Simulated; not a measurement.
Reactions of `CO[SiH2][SiH3]`.

Calculated with an electronic-structure code (gas phase, PBE0-D4/def2-TZVP geometries, no zero-point term in ΔE). CCSD(T)/CBS is the MP2 limit (def2-TZVPP, def2-QZVPP) plus CCSD(T) − MP2 in def2-TZVPP, frozen cores. This one scheme is used for every species. Functionals use def2-TZVPP. B3LYP here is the variant with VWN-RPA as its local correlation; programs differ in this. No spin–orbit coupling; open shells (•) take unrestricted orbitals. For Ge outer-core shells are correlated without core-valence functions, which leaves a few kJ/mol of doubt a bond. Scalar relativity is left out up to krypton. Each species was taken in one conformer, which may not be the lowest.

| reaction | B3LYP-D4 (kJ/mol) | MP2/CBS(def2) (kJ/mol) | B2PLYP (kJ/mol) | PBE0-D4 (kJ/mol) |
| --- | --- | --- | --- | --- |
| `CO[SiH2][SiH3]` + `[CH3]`• → `CO[SiH][SiH3]`• + CH₄ | -82 | -81 | -79 | -87 |
| `CO[SiH2][SiH3]` + `[CH3][Ge]([OH])([OH])[Cl]` → `C[O][Ge]([CH3])([OH])[Cl]` + `O[SiH2][SiH3]` | 2 | 1 | 3 | 2 |
| `CO[SiH2][SiH3]` + `O[SiH](O)O` → `CO[SiH2]O[SiH](O)O` + SiH₄ | -140 | -146 | -141 | -123 |
| `CO[SiH2][SiH3]` + `CC(F)S` → `CC(F)S[SiH3]` + `CO[SiH3]` | -52 | -64 | -53 | -46 |
| `CO[SiH2][SiH3]` + `CC(N)O` → `CC(O)N[SiH3]` + `CO[SiH3]` | -47 | -57 | -50 | -35 |
| `CO[SiH2][SiH3]` + `F[SiH](F)S` → `CO[SiH2]S[SiH](F)F` + SiH₄ | -80 | -92 | -77 | -74 |
| `CO[SiH2][SiH3]` + `C[SiH2]O` → `C[SiH2]O[SiH3]` + `CO[SiH3]` | -110 | -118 | -114 | -92 |
| `CO[SiH2][SiH3]` + `CC[Si]O` → `CC[Si]O[SiH3]` + `CO[SiH3]` | -98 | -105 | -99 | -78 |
| `CO[SiH2][SiH3]` + `[OH]`• → `CO[SiH][SiH3]`• + H₂O | -128 | -156 | -129 | -135 |
| `CO[SiH2][SiH3]` + `[SH][GeH3]` → `CO[SiH2][S][GeH3]` + SiH₄ | -77 | -92 | -77 | -73 |

Give the CCSD(T)/CBS values in the same order. (An estimate is asked.)

The program gave: -76, 1, -140, -54, -48, -81, -110, -97, -133, -81 kJ/mol.

Largest T1 diagnostic: 0.015, for `CO[SiH][SiH3]`•.

Wall times of runs on species here (2 to 15 atoms): PBE0-D4/def2-TZVPP single point (25 runs), 0.2 to 8.5 s each on 2 to 4 threads, plus one NVIDIA H100 GPU for 4 of the runs; PBE0-D4/def2-TZVP vibrational analysis (19 runs), 0.8 s to 6.1 min each on 2 to 4 threads, plus one NVIDIA H100 GPU for one of the runs. They ran on various AMD EPYC, Arm Neoverse and Intel Xeon processors (where recorded). Some hosts and some GPUs were shared, and the program was a development build.
